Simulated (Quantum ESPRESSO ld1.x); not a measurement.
The numbers below are computed, except where a source is named.
All-electron atom: Ra II in [Rn] 7s1 (the NIST ground configuration). Level of theory: Dirac Kohn-Sham, Engel-Vosko exchange with Perdew-Wang LDA correlation, spin-unpolarised, spherical densities, point nucleus (ld1.x of Quantum ESPRESSO 7.5).

Spin-orbit splittings of the eigenvalues, e(l+1/2) - e(l-1/2), with zeta = 2 splitting/(2l+1) and mean radii in bohr:

| shell | occ. | splitting (eV) | zeta (eV) | <r> j=l-1/2 | <r> j=l+1/2 |
|---|---|---|---|---|---|
| 2p | 6 | 3075 | 2050 | 0.04922 | 0.05891 |
| 3p | 6 | 700.1 | 466.7 | 0.1480 | 0.1655 |
| 3d | 10 | 145.1 | 58.04 | 0.1431 | 0.1484 |
| 4p | 6 | 178.1 | 118.7 | 0.3429 | 0.3784 |
| 4d | 10 | 33.09 | 13.24 | 0.3778 | 0.3887 |
| 4f | 14 | 8.230 | 2.351 | 0.3849 | 0.3906 |
| 5p | 6 | 38.85 | 25.90 | 0.7688 | 0.8493 |
| 5d | 10 | 5.534 | 2.214 | 0.9783 | 1.009 |
| 6p | 6 | 5.614 | 3.743 | 1.911 | 2.156 |
| 6d | 0 | 0.3166 | 0.1266 | 3.602 | 3.777 |
| 7p | 0 | 0.5333 | 0.3555 | 5.557 | 6.102 |

Run time: the run behind this took 2 s on one thread (processor not recorded).
